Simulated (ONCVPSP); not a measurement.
Al: ONCV pseudisation with PBE, fully relativistic reference atom.

| Item | Value |
| --- | --- |
| Element | Al |
| Generator | ONCVPSP 4.0.1 |
| Type | optimised norm-conserving Vanderbilt (ONCV) |
| Functional | PBE |
| Relativity | fully relativistic |
| Frozen core | [Ne] |
| Valence charge | 3 |
| Reference configuration | 3s2 3p1 |
| Partial waves | 3s: rc 1.50 bohr, ncon 3, nbas 8, qcut 5 1/bohr, 1 projector; 3p: rc 2.75 bohr, ncon 3, nbas 6, qcut 2.5 1/bohr, 3 projectors, debl 0.6 Ha |
| Local potential | polynomial inside 1.45 bohr (lpopt 5, dvloc0 0 Ha) |
| Core correction | Teter function fitted to the true core (icmod 2), fcfact 0.6 |

Open shells are filled in proportion to 2j + 1.

Results:

- Cutoffs needed: 5.4 Ha and 14 Ha (the cutoffs (Ha) at which the residual kinetic energy of the hardest occupied pseudo-wave falls to 1 and 0.1 mHa per electron)
- Ghost test: no bound ghost flagged; GHOST(+) flagged for s at 37.7 eV
- Largest excitation error: +40 meV (all-electron minus pseudo) for 3s1 3p0, out of 4 test configurations
- rms error of d²Exc/dni dnj: 5.03 mHa without and 4.60 mHa with the model core

Generation and tests took about 3.8 s on one core of a shared server CPU.
